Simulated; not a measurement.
Reaction (formal exchange of groups at a B–B bond): `BB1C=C1` + `C[SiH2]Cl` → `B[SiH](C)Cl` + `B1C=C1`

Gas-phase electronic energies from the program, PBE0-D4/def2-TZVP geometries. CCSD(T)/CBS adds triple-zeta CCSD(T) − MP2 to the extrapolated MP2 energy (def2 sets, frozen cores). This one scheme is used for every species. DFT in def2-TZVPP. HSE06 is defined as in plane-wave codes.

| level | ΔE (kJ/mol) |
| --- | --- |
| PBE-D4 | 38.6 |
| HSE06 | 37.9 |

Problem. What does CCSD(T)/CBS give? (An estimate is asked.)

Solution. The calculation gave: +33.8 kJ/mol. The listed levels differ from it by 4.8, 4.1 kJ/mol.

Problem. What do rigid-rotor, harmonic-oscillator terms from PBE0-D4/def2-TZVP frequencies (298.15 K, 1 bar) make of the CCSD(T)/CBS value? (An estimate is asked.)

Solution. Computed: ΔZPE = 0.0 kJ/mol, ΔH = +35.2 kJ/mol, ΔS = 7 J/(mol·K), ΔG = +33.1 kJ/mol.

Largest T1 diagnostic among the species: 0.013.

The D4 term adds −3.0 kJ/mol with B3LYP and −1.7 kJ/mol with PBE0; it sums over pairs of atoms, weighted by their polarisabilities, and B3LYP, whose exchange is more repulsive, gets the larger term. From BLYP to BHLYP (50 % exact exchange), in def2-TZVPP and without D4, ΔE moves by −4.7 kJ/mol.

B3LYP here is the variant with VWN-RPA as its local correlation; programs differ in this.

CCSD(T)/CBS has its own doubt, a few kJ/mol and more with outer-core shells, so smaller differences from it don't rank the levels.

Wall-clock times of runs on species here (6 to 10 atoms): PBE-D4/def2-TZVPP single point (4 runs), 0.9 to 3.5 s each; PBE0-D4/def2-TZVPP single point (4 runs), 0.85 to 4.1 s each; CCSD(T)/def2-TZVPP single point (4 runs), 2.7 s to 1.8 min each; PBE0-D4/def2-TZVP vibrational analysis (4 runs), 16 s to 2.7 min each. They ran on 2 threads of Arm Neoverse V2 (where recorded). Some hosts were shared, and the program was a development build.
